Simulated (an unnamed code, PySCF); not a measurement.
CH₄BClS, singlet, at a GFN2-xTB geometry, with bond 7-5 at 2.4 times its length. Base run: CASSCF(2,3)/6-31G (PySCF).

PySCF was given this input:
```python
from pyscf import gto, scf, mcscf
import numpy

mol = gto.Mole()
mol.atom = '''
    B    -0.45741416    0.48225490    0.21426879
    Cl    0.40893531    1.77870207    0.90743108
    H    -1.62705892    0.52167119    0.16850163
    S     0.40444993   -0.92535914   -0.43759154
    C    -0.97276362   -1.97172232   -1.03493449
    H    -1.61764141   -2.23098248   -0.20251508
    H     0.09884188   -4.11843174   -2.04263641
    H    -1.52848487   -1.43763380   -1.79777695
'''
mol.basis = '6-31g'
mol.verbose = 4
mol.build()

mf = scf.RHF(mol)
mf.kernel()
mc = mcscf.CASSCF(mf, 3, 2)
mc.fix_spin_(ss=0.0)
mc.kernel()
occ = numpy.linalg.eigvalsh(mc.fcisolver.make_rdm1(mc.ci, mc.ncas, mc.nelecas))[::-1]
ss = mc.fcisolver.spin_square(mc.ci, mc.ncas, mc.nelecas)[0]
print('natural occupations', occ.round(4), ' <S^2>', round(ss, 4))
```

Programs used: unnamed code, PySCF; a row that names a program was run with it.

Variants of this job, named by their change:

| change | ΔE vs base (mEh) | natural occupations | <S^2> of the state | outcome |
|---|---|---|---|---|
| base | 0.000 | 1.45 0.55 0.00 | 0.00 | converged |
| active space = 6 electrons, 4 orbitals | - | - | - | not converged |
| code = unnamed | 0.014 | - | - | converged |
| orbitals = fixed (CASCI); correction = SC-NEVPT2 | (withheld) | 1.53 0.47 0.00 | 0.00 | converged |
| orbitals = fixed (CASCI) | 24.436 | 1.53 0.47 0.00 | 0.00 | converged |
| solver = newton | 0.000 | 1.45 0.55 0.00 | 0.00 | converged |
| start = MP2 natural orbitals | 0.000 | 1.45 0.55 0.00 | 0.00 | converged |
| state_average = 2 states | (withheld) | - | - | converged |
| conv_tol = 1e-5 | 0.073 | 1.45 0.55 0.00 | 0.00 | converged |
| active space = 6 electrons, 5 orbitals | (withheld) | (withheld) | 0.00 | converged |
| code = unnamed; correction = SC-NEVPT2, all electrons | -231.3 | - | - | converged |

What belongs in the gaps?


- orbitals = fixed (CASCI); correction = SC-NEVPT2, ΔE vs base (mEh): -228.2
- state_average = 2 states, ΔE vs base (mEh): 8.913
- active space = 6 electrons, 5 orbitals, ΔE vs base (mEh): -10.782
- active space = 6 electrons, 5 orbitals, natural occupations: 2.00 1.99 1.45 0.55 0.01

Active orbitals are taken around the Fermi level unless the row says otherwise; CASSCF can end in different local minima, and two programs can end on different orbitals. State-averaged rows give the lowest state.

The unnamed code warned in this series: the state or the total is in doubt.
